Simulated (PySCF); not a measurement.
C4H9S, doublet, geometry from GFN2-xTB; BLYP/def2-SVP (PySCF).

PySCF was given this input:
```python
from pyscf import gto, scf, dft

mol = gto.M(
    atom='''
C     1.333200    1.459849   -0.339416
C     1.647417    0.151499    0.129790
S     0.198080   -1.072484   -0.251593
C    -1.143056   -0.316574    0.721223
C    -1.957532    0.674418   -0.087709
H     1.378837    1.682785   -1.388916
H     0.874740    2.183806    0.308772
H     1.782298    0.066904    1.204750
H     2.447126   -0.343661   -0.415794
H    -0.691100    0.149308    1.596843
H    -1.762324   -1.153402    1.045267
H    -1.323932    1.483872   -0.444972
H    -2.753455    1.093739    0.525331
H    -2.401639    0.181243   -0.949131
''',
    basis='def2-svp',
    charge=0,
    spin=1,
    verbose=4,
)

mf = dft.UKS(mol)
mf.xc = 'blyp'
mf.kernel()
```

Q: What does PySCF print? Leave out banner, timings and long lists.

A: 
```
PySCF version 2.14.0

[INPUT] verbose = 4
[INPUT] num. atoms = 14
[INPUT] num. electrons = 49
[INPUT] charge = 0
[INPUT] spin (= nelec alpha-beta = 2S) = 1
[INPUT] symmetry False subgroup None
[INPUT] Mole.unit = angstrom
[INPUT] Symbol           X                Y                Z      unit          X                Y                Z       unit  Magmom
[INPUT]  1 C      1.333200000000   1.459849000000  -0.339416000000 AA    2.519382869270   2.758714793220  -0.641403282295 Bohr   0.0
[INPUT]  2 C      1.647417000000   0.151499000000   0.129790000000 AA    3.113166942953   0.286291618145   0.245267553707 Bohr   0.0
[INPUT]  3 S      0.198080000000  -1.072484000000  -0.251593000000 AA    0.374316950754  -2.026701032978  -0.475441864858 Bohr   0.0
[INPUT]  4 C     -1.143056000000  -0.316574000000   0.721223000000 AA   -2.160062785041  -0.598238158158   1.362913944737 Bohr   0.0
[INPUT]  5 C     -1.957532000000   0.674418000000  -0.087709000000 AA   -3.699199360072   1.274465313477  -0.165745988659 Bohr   0.0
[INPUT]  6 H      1.378837000000   1.682785000000  -1.388916000000 AA    2.605624300417   3.180002776526  -2.624670850026 Bohr   0.0
[INPUT]  7 H      0.874740000000   2.183806000000   0.308772000000 AA    1.653019030202   4.126795249182   0.583494514934 Bohr   0.0
[INPUT]  8 H      1.782298000000   0.066904000000   1.204750000000 AA    3.368055092360   0.126430236638   2.276647548570 Bohr   0.0
[INPUT]  9 H      2.447126000000  -0.343661000000  -0.415794000000 AA    4.624397932302  -0.649425169694  -0.785736784237 Bohr   0.0
[INPUT] 10 H     -0.691100000000   0.149308000000   1.596843000000 AA   -1.305989724687   0.282151228207   3.017595933929 Bohr   0.0
[INPUT] 11 H     -1.762324000000  -1.153402000000   1.045267000000 AA   -3.330309702748  -2.179613891526   1.975268357046 Bohr   0.0
[INPUT] 12 H     -1.323932000000   1.483872000000  -0.444972000000 AA   -2.501868887548   2.804111683911  -0.840875213100 Bohr   0.0
[INPUT] 13 H     -2.753455000000   1.093739000000   0.525331000000 AA   -5.203275846314   2.066867161756   0.992731714744 Bohr   0.0
[INPUT] 14 H     -2.401639000000   0.181243000000  -0.949131000000 AA   -4.538439960074   0.342499631995  -1.793597646335 Bohr   0.0

nuclear repulsion = 229.363183131622
number of shells = 59
number of NR pGTOs = 195
number of NR cGTOs = 119
basis = def2-svp
ecp = {}

******** <class 'pyscf.dft.uks.UKS'> ********
method = UKS
initial guess = minao
damping factor = 0
level_shift factor = 0
DIIS = <class 'pyscf.scf.diis.CDIIS'>
diis_start_cycle = 1
diis_space = 8
diis_damp = 0
SCF conv_tol = 1e-09
SCF conv_tol_grad = None
SCF max_cycles = 50
direct_scf = True
direct_scf_tol = 1e-13
number electrons alpha = 25  beta = 24
XC library pyscf.dft.libxc version 7.1.2
    S. Lehtola, C. Steigemann, M. J. T. Oliveira, and M. A. L. Marques,  SoftwareX 7, 1–5 (2018)
XC functionals = blyp
    A. D. Becke,  Phys. Rev. A 38, 3098 (1988)
    C. Lee, W. Yang, and R. G. Parr,  Phys. Rev. B 37, 785 (1988)
    B. Miehlich, A. Savin, H. Stoll, and H. Preuss,  Chem. Phys. Lett. 157, 200 (1989)
radial grids:
    Treutler-Ahlrichs [JCP 102, 346 (1995); DOI:10.1063/1.469408] (M4) radial grids

becke partition: Becke, JCP 88, 2547 (1988); DOI:10.1063/1.454033
pruning grids: <function nwchem_prune>
grids dens level: 3
symmetrized grids: False
atomic radii adjust function: <function treutler_atomic_radii_adjust>
small_rho_cutoff = 0
Set gradient conv threshold to 3.16228e-05
tot grids = 163624
init E= -555.68573646219

cycle= 1 E= -555.540253855626  delta_E= 0.145  |g|= 0.337  |ddm|= 2.66
cycle= 2 E= -555.457303168104  delta_E= 0.083  |g|= 0.518  |ddm|= 0.997
cycle= 3 E= -555.604930087631  delta_E= -0.148  |g|= 0.0859  |ddm|= 0.636
cycle= 4 E= -555.609287723033  delta_E= -0.00436  |g|= 0.0342  |ddm|= 0.215
cycle= 5 E= -555.609997483438  delta_E= -0.00071  |g|= 0.0118  |ddm|= 0.0646
cycle= 6 E= -555.610072057213  delta_E= -7.46e-05  |g|= 0.00472  |ddm|= 0.0208
cycle= 7 E= -555.610084189858  delta_E= -1.21e-05  |g|= 0.00159  |ddm|= 0.00734
cycle= 8 E= -555.610085487073  delta_E= -1.3e-06  |g|= 0.000658  |ddm|= 0.00268
cycle= 9 E= -555.610085724197  delta_E= -2.37e-07  |g|= 0.000212  |ddm|= 0.000931
cycle= 10 E= -555.610085749854  delta_E= -2.57e-08  |g|= 5.9e-05  |ddm|= 0.000482
cycle= 11 E= -555.610085751619  delta_E= -1.76e-09  |g|= 3.3e-05  |ddm|= 0.000125
cycle= 12 E= -555.610085752191  delta_E= -5.73e-10  |g|= 7.18e-06  |ddm|= 4.22e-05
Extra cycle  E= -555.61008575216  delta_E= 3.14e-11  |g|= 1.04e-05  |ddm|= 2.65e-05
converged SCF energy = -555.61008575216  <S^2> = 0.75433708  2S+1 = 2.0043324
```
